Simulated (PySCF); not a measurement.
Geometry (Å), atoms numbered from 1 in this order:
```xyz
16

Ga   -0.903   -1.406    1.476
H    -1.938   -2.567    1.660
H     0.031   -0.751    2.558
Te    0.721   -2.112   -0.568
C     2.171   -0.533   -0.260
Ga   -1.079   -0.560   -1.858
H    -0.240    0.550   -2.589
H    -2.162   -1.518   -2.459
Te   -2.196    0.647    0.287
C    -0.606    2.088    0.577
H     3.171   -0.971   -0.362
H     2.042   -0.119    0.748
H     2.017    0.243   -1.020
H    -1.069    3.057    0.797
H     0.016    1.765    1.421
H    -0.010    2.153   -0.342
```

Geometry: PBE0-D3(BJ)/def2-SVP; GIAO shifts from PySCF 2.14.0 with density-fitted response routines, gas phase, scalar relativity only through the core potential, averaged over equivalent atoms.

At B3LYP/pcSseg-1 (pcSseg-2 on Ga, def2-TZVP on Te) (310 basis functions, 4.4 min wall time on 1 thread of an Intel Xeon, shared host):
```json
{"atoms": "Ga1/Ga6", "δ (ppm)": "332.5"}
{"atoms": "H2/H3/H7/H8", "δ (ppm)": "5.29"}
{"atoms": "H11/H12/H13/H14/H15/H16", "δ (ppm)": "1.86"}
{"atoms": "C5/C10", "δ (ppm)": "7.4"}
```

Chemical shifts δ = σref − σ; [Ga(H2O)6]3+ for 71Ga (1798.95 ppm); TMS for 1H (31.38 ppm) and 13C (179.24 ppm), all at this level.

**Question.** What do these become at PBE0/pcSseg-1 (pcSseg-2 on Ga, def2-TZVP on Te)?

**Answer.** 
```json
{"atoms": "Ga1/Ga6", "δ at PBE0/pcSseg-1 (pcSseg-2 on Ga, def2-TZVP on Te)": "309.3", "change": "-23.2"}
{"atoms": "H2/H3/H7/H8", "δ at PBE0/pcSseg-1 (pcSseg-2 on Ga, def2-TZVP on Te)": "5.28", "change": "-0.01"}
{"atoms": "H11/H12/H13/H14/H15/H16", "δ at PBE0/pcSseg-1 (pcSseg-2 on Ga, def2-TZVP on Te)": "1.87", "change": "+0.01"}
{"atoms": "C5/C10", "δ at PBE0/pcSseg-1 (pcSseg-2 on Ga, def2-TZVP on Te)": "6.4", "change": "-1.0"}
```

δ = σ(ref) − σ, references computed at the same level: 71Ga (1817.03 ppm) against [Ga(H2O)6]3+; 1H (31.27 ppm) and 13C (184.41 ppm) vs TMS.

The largest change is at Ga1/Ga6 (Ga bonded to 2 Te, 2 H). Cost: 310 basis functions, 5.6 min wall time on 1 thread of an Intel Xeon, shared host.

Te is described by an effective core potential, so it has no shielding of its own here; spin–orbit effects on the atoms bonded to it, which can be large, are absent, and the values of these neighbours are rough. Relativistic effects, spin–orbit coupling among them, are left out; they matter for Ga and for the light atoms bonded to it.
